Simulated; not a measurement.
System: HTe, charge 1, multiplicity 3. 
Coordinates optimised at B3LYP-D3(BJ)/def2-TZVP:
SMILES: [TeH+]
```xyz
2

Te     0.0000     0.0000    -0.0316
H      0.0000     0.0000     1.6435
```
Charge +1, spin multiplicity 3.

Basis-set convergence of Hartree-Fock and CCSD correlation energies (hartree) with the program. Cores are frozen in MP2, double hybrids, RPA and coupled cluster. Open shells: UHF or UKS. Spin-orbit coupling is left out. Frozen are the shells of the preceding noble gas and the d and f shells that filled before the atom's block. Past Kr the def2 sets carry scalar-relativistic core potentials.

| basis | functions | E(HF) | E(corr, CCSD) |
|---|---|---|---|
| def2-SVPD | 43 | -267.27570 | -0.08598 |
| def2-TZVPPD | 76 | -267.28591 | -0.10818 |
| def2-QZVPPD | 124 | -267.28735 | -0.11529 |

**Question.** Extrapolate the correlation energy of the two largest sets (X = 3 and 4) as X^-3.

**Answer.** E(corr) = (64·(-0.11529) - 27·(-0.10818))/37 = -0.1205 Eh, an estimate of the basis-set limit. The largest set recovers 95.7 % of it.
